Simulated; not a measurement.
Gas-phase electronic energies from the program, PBE0-D4/def2-TZVP geometries. CCSD(T)/CBS adds triple-zeta CCSD(T) − MP2 to the extrapolated MP2 energy (def2 sets, frozen cores). This one scheme is used for every species. DFT in def2-TZVPP. B3LYP here is the variant with VWN-RPA as its local correlation; programs differ in this. One conformer a species, not always the lowest.

`FC[SiH2][SiH3]` + NH₃ → `N[SiH2]CF` + SiH₄  (cleavage of the Si–Si bond)

`FC[SiH2][SiH3]`:

Z-matrix (Å, degrees):
```
C
Si 1 1.902
F 1 1.391 2 110.2
H 1 1.095 2 110.9 3 -119.8
H 1 1.095 2 111.5 3 120.0
Si 2 2.339 1 110.4 3 53.7
H 2 1.491 1 107.0 3 174.2
H 2 1.488 1 109.6 3 -68.4
H 6 1.486 2 110.7 1 -65.6
H 6 1.488 2 110.0 1 174.1
H 6 1.488 2 109.7 1 54.7
```

NH₃:

Z-matrix (Å, degrees):
```
N
H 1 1.013
H 1 1.013 2 107.1
H 1 1.013 2 107.1 3 -114.5
```

`N[SiH2]CF`:

```xyz
10

N    -1.281   -0.438   -0.883
Si    0.329   -0.577   -0.304
C     0.679    0.938    0.772
F    -0.242    0.974    1.824
H    -1.593   -1.017   -1.646
H    -2.023   -0.294   -0.217
H     0.622   -1.786    0.521
H     1.250   -0.580   -1.473
H     1.686    0.914    1.203
H     0.573    1.867    0.203
```

SiH₄:

Cartesian coordinates in Å:
```
Si 0.000 0.000 0.000
H -1.141 0.945 -0.090
H 1.242 0.681 -0.444
H -0.259 -1.174 -0.871
H 0.159 -0.451 1.405
```

```csv
level,ΔE (eV)
B3LYP-D4,-0.49
r2SCAN,-0.45
B3LYP,-0.52
MP2/CBS(def2),-0.56
```

(1) What does CCSD(T)/CBS give? (Estimate.)

Largest T1 diagnostic among the species: 0.012.

## Answers

(1) The program gave: -0.49 eV. The listed levels differ from it by 0.00, 0.04, -0.03, -0.07 eV.

In def2-TZVPP, CCSD(T) changes the Hartree–Fock value by +0.20 eV (the triples alone add +0.03 eV) and MP2 changes it by +0.13 eV. From PBE to PBE0 (25 % exact exchange), in def2-TZVPP and without D4, ΔE moves by −0.06 eV.

CCSD(T)/CBS has its own doubt, a few kJ/mol and more with outer-core shells, so smaller differences from it don't rank the levels.

Wall-clock times of runs on species here (4 to 11 atoms): PBE0-D4/def2-TZVPP single point (4 runs), 0.45 to 2.9 s each on 2 to 4 threads; B3LYP-D4/def2-TZVPP single point (4 runs), 0.65 to 4.8 s each on 2 to 4 threads; PBE0-D4/def2-TZVP vibrational analysis (3 runs), 7.5 s to 2.2 min each on 2 threads; PBE0-D4/def2-TZVP relaxation (4 runs), 2 to 37 s each on 2 to 4 threads; CCSD(T)/def2-TZVPP single point (4 runs), 1 s to 1.7 min each on 2 to 4 threads. They ran on AMD EPYC 7R13 or Arm Neoverse V2 (where recorded). Some hosts were shared, and the program was a development build.
